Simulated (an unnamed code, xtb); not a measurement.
Ranking isomers of C4H4BrF3

10 gas-phase structures of C4H4BrF3, from a drawn sample of its isomers (lower ones may exist). Each was relaxed with GFN2-xTB; where two conformers were screened, the lower at r2SCAN-D4/def2-SVP is listed:

A. `FC(F)(F)C/C=C/Br`, a singlet
B. `C/C(F)=C\C(F)(F)Br`, a singlet
C. `F/C=C(\Br)CC(F)F`, a singlet
D. `C/C(=C\Br)C(F)(F)F`, a singlet
E. `FC(F)/C=C\[C@H](F)Br`, a singlet
F. `C=C(Br)CC(F)(F)F`, a singlet
G. `C/C=C(/F)C(F)(F)Br`, a singlet
H. `C/C(Br)=C/C(F)(F)F`, a singlet
I. `FC(F)(F)[C@@H]1C[C@@H]1Br`, a singlet
J. `FC(F)(F)/C=C/CBr`, a singlet

Question: Make a reasoned guess at their ranking by r2SCAN-D4/def2-SVP single-point energy.

Answer: Calculated order at r2SCAN-D4/def2-SVP: D (0.0), F (8.7), A (9.2), H (11.5), J (14.8), I (32.4), B (51.4), C (79.4), G (82.8), E (95.6) kJ/mol. Less than 1 kcal/mol parts F and A; A and H; H and J; C and G, so the order within those pairs means little.

Energies above the lowest of each column, in kJ/mol; the last columns are at B3LYP-D3(BJ)/def2-SVP geometries and were run for some of them only (a dash: not run or not comparable):

| structure | GFN2-xTB | HF/STO-3G | r2SCAN-D4/def2-SVP | B3LYP-D3(BJ)/def2-SVP | CCSD(T)/def2-SVP + ΔMP2/def2-TZVPP |
| --- | --- | --- | --- | --- | --- |
| D | 0.0 | 0.0 | 0.0 | 0.0 | 0.0 |
| F | 10.0 | 17.5 | 8.7 | 6.9 | 1.3 |
| A | 6.4 | 6.8 | 9.2 | 6.1 | 0.3 |
| H | 6.3 | 7.8 | 11.5 | 11.1 | 8.0 |
| J | 19.1 | 23.6 | 14.8 | 9.6 | 6.0 |
| I | 10.5 | 7.6 | 32.4 | 42.3 | – |
| B | 24.9 | 35.3 | 51.4 | – | – |
| C | 42.4 | 59.5 | 79.4 | – | – |
| G | 53.8 | 51.4 | 82.8 | – | – |
| E | 61.5 | 91.0 | 95.6 | – | – |

Every level run on D puts it lowest or level with the lowest. CCSD(T)/def2-SVP + ΔMP2/def2-TZVPP orders those it was run on as D (0.0), A (0.3), F (1.3), J (6.0), H (8.0) kJ/mol. Less than 1 kcal/mol parts D and A; A and F; J and H, so the order within those pairs means little. Some further structures that were screened fall inside this span and aren't listed. Flexible structures stand in one conformer each, not always the lowest. Frequencies (GFN2-xTB) were run for A, D, F, H, J alone. ΔMP2 is the change of the MP2 energy from the smaller to the larger basis.

Over these structures GFN2-xTB departs from r2SCAN-D4/def2-SVP by 14.6 kJ/mol on average once a common shift is removed. The r2SCAN-D4/def2-SVP energy: about 2.3 s on a shared host (unnamed code).

Hardware used for the timed runs behind this: 4 threads of Arm Neoverse V1. The machines were shared, and the unnamed code was a development build.
